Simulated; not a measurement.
Program: an electronic-structure code.

input.yaml

```yaml
crystal:
  periodic: [false, false, false]
  atoms:
    - { symbol: Ge, position_ang: [0.02497, -0.30482, -0.16485] }
    - { symbol: H, position_ang: [0.043816, -0.669048, 1.326424] }
    - { symbol: Ge, position_ang: [2.299768, -0.300646, -1.089427] }
    - { symbol: H, position_ang: [2.914479, -1.703084, -0.969307] }
    - { symbol: H, position_ang: [2.26216, 0.088934, -2.574752] }
    - { symbol: H, position_ang: [3.191025, 0.696075, -0.33857] }
    - { symbol: H, position_ang: [-0.628446, 1.07546, -0.324894] }
    - { symbol: H, position_ang: [-0.840466, -1.337523, -0.903754] }
    - { symbol: Cl, position_ang: [1.433377, 2.675329, 2.280176] }
    - { symbol: H, position_ang: [0.219017, 2.589424, 2.649954] }
basis:
  gaussian: { orbitals: def2-SVP }
hamiltonian:
  xc: hf
neb:
  order_check: false
  images: 9
  f_tol: 0.03
  max_iterations: 6
  final_atoms:
    - { symbol: H, position_ang: [0.8791682, 1.01757232, 3.2522093] }
    - { symbol: Cl, position_ang: [-0.09139824, 2.1907753, 0.3754638] }
    - { symbol: H, position_ang: [-0.83720088, -0.69466344, 0.00637761] }
    - { symbol: H, position_ang: [-0.78596223, 0.65345321, -2.10513392] }
    - { symbol: H, position_ang: [2.96517992, -0.46238696, 0.24446142] }
    - { symbol: H, position_ang: [3.01006885, 0.89875484, -1.86112417] }
    - { symbol: H, position_ang: [2.40823903, -1.53012414, -1.95128297] }
    - { symbol: Ge, position_ang: [2.3070953, -0.24311747, -1.12080505] }
    - { symbol: H, position_ang: [1.11726607, 0.63684929, 3.84954492] }
    - { symbol: Ge, position_ang: [-0.05275603, 0.34298805, -0.79871094] }
  initial_path: idpp
```

Launched with:

```bash
$ dft run input.yaml --threads 2 --pin off --max-ram 3072MiB --backend cpu --events-out ev --progress --plain --runs-dir out
```

**Question.** What happens when this is run?

**Answer.** The input was rejected before any iteration.

```
Error: 6 input errors — fix all and re-run
  1. invalid value for `neb.final_atoms`: atom 0 is H but atom 0 of crystal.atoms is Ge — the final endpoint must list the same atoms in the same order
  2. invalid value for `neb.final_atoms`: atom 1 is Cl but atom 1 of crystal.atoms is H — the final endpoint must list the same atoms in the same order
  3. invalid value for `neb.final_atoms`: atom 2 is H but atom 2 of crystal.atoms is Ge — the final endpoint must list the same atoms in the same order
  4. invalid value for `neb.final_atoms`: atom 7 is Ge but atom 7 of crystal.atoms is H — the final endpoint must list the same atoms in the same order
  5. invalid value for `neb.final_atoms`: atom 8 is H but atom 8 of crystal.atoms is Cl — the final endpoint must list the same atoms in the same order
  6. invalid value for `neb.final_atoms`: atom 9 is Ge but atom 9 of crystal.atoms is H — the final endpoint must list the same atoms in the same order
```

The run behind this (10 atoms in its input) lasted 0.02 s of wall time on 2 threads of Intel Xeon 6975P-C (Granite Rapids). The host was shared, and the program was a development build.
